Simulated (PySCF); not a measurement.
Several orderings of computed values.

Each SMILES stands for a single optimised conformer of the isolated species, non-relativistic unless stated; the electronic structure was computed with PySCF and density fitting.

The conformers computed, where there is a choice (atom-mapped SMILES and torsion angles):
- `[H]/[N:1]=[CH:2]\[SiH:3]([SiH3:4])[SiH3:5]`: N1–C2–Si3–Si4 116°
- `[OH:1][CH2:2][CH2:3][C:4]1=[CH:5][SiH2:6][SiH2:7]1`: O1–C2–C3–C4 -65°, C2–C3–C4–C5 95°, H–O1–C2–C3 45°
- `[H]/[P:3]=[C:2](/[F:1])[c:4]1[cH:5][cH:6][cH:7][cH:8][cH:9]1`: F1–C2–C4–C5 15°

The conformers of `CN1C=CN(C)P1P` and `F[C@@]12CC=C[C@@H]1C2` aren't listed.

Question: Rank by static isotropic polarisability, lowest first (CAM-B3LYP/def2-SVPD at GFN2-xTB geometries).
A. `C#CC(F)=C(C)C`
B. `OCCC1=C[SiH2][SiH2]1`
C. `F[C@@]12CC=C[C@@H]1C2`
D. `CN1C=CN(C)P1P`
E. `[H]/P=C(/F)c1ccccc1`
F. `[H]/N=C\[SiH]([SiH3])[SiH3]`

Answer: C (63.5 au), A (75.0 au), B (105.4 au), F (108.8 au), E (113.8 au), D (117.9 au).

Question: Give the two extremes of that set as polarisability volumes in Å³.

Answer: `F[C@@]12CC=C[C@@H]1C2`: 9.42 Å³; `CN1C=CN(C)P1P`: 17.47 Å³.

Question: Rank by lowest singlet excitation, highest first (TDDFT CAM-B3LYP/def2-SVPD at GFN2-xTB geometries).
A. `F[C@@]12CC=C[C@@H]1C2`
B. `[H]/N=C\[SiH]([SiH3])[SiH3]`
C. `N1(C)P(P)N(C)C=C1`
D. `OCCC1=C[SiH2][SiH2]1`
E. `C#CC(F)=C(C)C`

Answer: A (6.48 eV), D (5.94 eV), E (5.51 eV), B (4.22 eV), C (3.59 eV).

Question: By how much do the two ends of that ranking differ?

Answer: By 2.89 eV, between `F[C@@]12CC=C[C@@H]1C2` and `CN1C=CN(C)P1P`.

Question: Rank by HOMO energy, lowest first (CAM-B3LYP/def2-SVPD at GFN2-xTB geometries).
A. `OCCC1=C[SiH2][SiH2]1`
B. `[H]/N=C\[SiH]([SiH3])[SiH3]`
C. `[H]/P=C(/F)c1ccccc1`
D. `CN1C=CN(C)P1P`
E. `FC(C#C)=C(C)C`

Answer: A (-9.07 eV), B (-8.42 eV), E (-8.02 eV), C (-7.81 eV), D (-5.77 eV).

Question: Give the two extremes of that set in hartree.

Answer: `OCCC1=C[SiH2][SiH2]1`: -0.333 Eh; `CN1C=CN(C)P1P`: -0.212 Eh.

Question: Rank by electronic spatial extent ⟨r²⟩ about the centre of nuclear charge, highest first (CAM-B3LYP/def2-SVPD at GFN2-xTB geometries).
A. `OCCC1=C[SiH2][SiH2]1`
B. `C#CC(F)=C(C)C`
C. `[H]/P=C(/F)c1ccccc1`
D. `[H]/N=C\[SiH]([SiH3])[SiH3]`

Answer: C (1489 bohr²), A (1318 bohr²), D (1194 bohr²), B (830 bohr²).

Question: Rank by lowest triplet excitation (Tamm–Dancoff), highest first (TDA CAM-B3LYP/def2-SVPD at GFN2-xTB geometries).
A. `c1ccccc1/C(F)=P\[H]`
B. `[H]/N=C\[SiH]([SiH3])[SiH3]`
C. `F[C@@]12CC=C[C@@H]1C2`
D. `[SiH2]1C(=C[SiH2]1)CCO`
E. `CN1C=CN(C)P1P`

Answer: D (4.35 eV), C (4.16 eV), B (3.45 eV), E (3.03 eV), A (2.14 eV).

Question: Rank by HOMO–LUMO gap, highest first (CAM-B3LYP/def2-SVPD at GFN2-xTB geometries).
A. `[H]/N=C\[SiH]([SiH3])[SiH3]`
B. `CN1C=CN(C)P1P`
C. `OCCC1=C[SiH2][SiH2]1`
D. `[H]/P=C(/F)c1ccccc1`

Answer: C (9.48 eV), A (8.45 eV), B (6.88 eV), D (6.54 eV).

Timing: 6 timed runs behind this (TDDFT CAM-B3LYP/def2-SVPD; inputs of 14 to 18 atoms) needed 29 to 67 s of wall time each (median 58 s), on one thread of various Arm Neoverse processors (where recorded). Some hosts were shared with other jobs, which can slow a run.
